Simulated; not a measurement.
A set of 12 reactions (group exchange), with CCSD(T)/CBS values in kJ/mol:

| reaction | ΔE |
| --- | --- |
| `C[SiH2]O` + `[AlH2][SiH3]` → `C[SiH2][SiH2][AlH2]` + H₂O | 78.3 |
| `O[SiH2][CH2][SnH3]` + `CC=O` → `O=CC[SiH2]O` + `[CH3][SnH3]` | 2.0 |
| `[CH3][Ga]([CH3])[CH]=O` + `BCl` → `[CH3][Ga]([CH3])[BH]Cl` + `C=O` | -4.9 |
| `C[Se]CO` + `[OH][Al]([F])[Cl]` → `C[Se][Al]([F])[Cl]` + `OCO` | 38.3 |
| `F[SiH2]C(F)Cl` + `C=C` → `C=CC(F)Cl` + `F[SiH3]` | -2.3 |
| `BSC=C` + `C=C[SiH3]` → `B/C=C/[SiH3]` + `C=CS` | 88.4 |
| `CO[SiH](Cl)OC` + `N[SiH](O)Cl` → `CO[Si@H](Cl)[Si@H](O)Cl` + `CON` | 416.1 |
| `C[SiH]1[CH2][SnH2]1` + `C1=CC1` → `[CH2]1[SiH2][SnH2]1` + `CC1=CC1` | 23.8 |
| `O[SiH2]SBF` + `C[Si](O)(O)O` → `O[SiH2]C[Si](O)(O)O` + `FBS` | 40.6 |
| `[CH3][Al]([CH3])[BH][SiH3]` + `ClCCl` → `[CH3][Al]([CH3])[CH2]Cl` + `[SiH3]BCl` | -200.2 |
| `C[SiH2]O` + `F[SiH2]Cl` → `C[SiH2][SiH](F)Cl` + H₂O | 93.0 |
| `CB1C[SiH2]1` + `C1=CCCCC1` → `CC1=CCCCC1` + `B1C[SiH2]1` | 32.6 |

Program: an electronic-structure code. Geometries: PBE0-D4/def2-TZVP. ΔE: electronic, gas phase. CCSD(T)/CBS is the MP2 limit (def2-TZVPP, def2-QZVPP) plus CCSD(T) − MP2 in def2-TZVPP, frozen cores. This one scheme is used for every species. DFT in def2-TZVPP. B3LYP here is the variant with VWN-RPA as its local correlation; programs differ in this. Elements past krypton have def2 core potentials. For Ga, Se, Sn outer-core shells are correlated without core-valence functions, which leaves a few kJ/mol of doubt a bond. Scalar relativity is left out up to krypton. Each species was taken in one conformer, which may not be the lowest. Close contacts that the SMILES don't draw, and that count in the energies: Cl···Al 2.50 Å in `[CH3][Al]([CH3])[CH2]Cl`.

(1) Give the mean, mean absolute and largest difference (level minus CCSD(T)/CBS, kJ/mol) for: PBE0-D4, B3LYP-D4, ωB97X-V, B2PLYP, PBE, r2SCAN, PBE0, HF/def2-TZVPP, MP2/def2-TZVPP, CCSD/def2-TZVPP, MP2/def2-QZVPP, SCS-MP2/def2-QZVPP, MP2/CBS(def2), CCSD/CBS(def2). (An estimate is asked.)

The largest T1 diagnostic in the set is 0.015, for `C=O` (customary mark 0.02).

CCSD(T)/CBS is a level of theory with its own doubt, and the functionals carry their triple-zeta basis error, so these figures describe this set and don't rank the functionals.

## Answers

(1) The calculation gave: 
```tsv
level	mean	mean absolute	largest
PBE0-D4	-6.0	7.8	-28.3
B3LYP-D4	-1.7	4.0	-18.5
ωB97X-V	-2.0	4.3	-18.1
B2PLYP	1.7	4.3	12.2
PBE	-6.3	10.5	-49.5
r2SCAN	-1.2	3.4	-10.5
PBE0	-4.4	7.3	-27.0
HF/def2-TZVPP	6.2	12.9	33.9
MP2/def2-TZVPP	2.0	5.6	16.2
CCSD/def2-TZVPP	0.5	2.5	7.3
MP2/def2-QZVPP	2.8	5.5	20.5
SCS-MP2/def2-QZVPP	3.3	5.2	13.2
MP2/CBS(def2)	2.9	5.1	21.4
CCSD/CBS(def2)	1.3	2.1	6.1
```

Wall-clock times of runs on species here (3 to 19 atoms): PBE0-D4/def2-TZVPP single point (46 runs), 0.2 to 14 s each on 2 to 4 threads, plus one NVIDIA H100 GPU for 5 of the runs; wB97X-V/def2-TZVPP single point (46 runs), 0.5 to 20 s each on 2 to 4 threads, plus one NVIDIA H100 GPU for 5 of the runs; PBE0-D4/def2-TZVP relaxation (46 runs), 0.8 s to 3.3 min each on 2 to 4 threads, plus one NVIDIA H100 GPU for 5 of the runs; PBE0-D4/def2-TZVP vibrational analysis (31 runs), 0.8 s to 3.9 min each on 2 to 4 threads, plus one NVIDIA H100 GPU for one of the runs. They ran on various AMD EPYC, Arm Neoverse and Intel Xeon processors (where recorded). Some hosts and some GPUs were shared with other jobs. The program was a development build.
